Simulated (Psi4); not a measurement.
Lewis adduct: BFH2 (SMILES BF) (first 4 atoms) with NH3 (SMILES N); geometry from B3LYP-D3(BJ)/def2-TZVP.
(charge 0, multiplicity 1):
```
atom    x (Å)    y (Å)   z (Å)
----  -------  -------  ------
B     -0.1265  -0.3731  1.4373
F      0.9369   0.3792  0.9221
H     -1.2210   0.0935  1.2095
H     -0.0257  -1.5662  1.2531
N      0.0579  -0.1965  3.0941
H      0.0077   0.7869  3.3481
H      0.9651  -0.5522  3.3849
H     -0.6664  -0.7006  3.5976
```

These are SAPT0/jun-cc-pV(D+d)Z (Psi4) values and carry that method's errors.

### Question
Give the four SAPT terms and the total, and say what mostly holds the pair together.

### Answer
electrostatics -88.30, exchange 117.26, induction -60.73, dispersion -13.58, total -45.36 kcal/mol; the largest attraction is electrostatics.
